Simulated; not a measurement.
The gradient vanishes at this geometry of C2H4OSi.

```xyz
8

O      1.7965    -0.7888     0.0319
C      0.0139     0.9633    -0.0195
Si    -1.2177    -0.3650    -0.0033
C      0.5799    -0.2456     0.0101
H      2.4592    -0.0857     0.0234
H      0.3314     1.9983    -0.0379
H     -1.9709    -0.7631    -1.2199
H     -1.9924    -0.7134     1.2151
```
Charge 0, spin multiplicity 1.

### Question
Is this stationary point a minimum or a saddle point for PBE0/def2-TZVP, restricted as run? Give the evidence from the Hessian.

### Answer
Minimum. Vibrational wavenumbers (cm⁻¹): 343, 356, 488, 578, 661, 667, 686, 776, 810, 981, 1022, 1135 (the lowest ones). Another start of this set ends 34.3 kcal/mol lower at this level (a four-membered ring with bonds 1 C–C, 2 C–H, 1 C–O, 1 C–Si, 2 H–Si, 1 O–Si and a short C···Si contact across the ring; Cs).
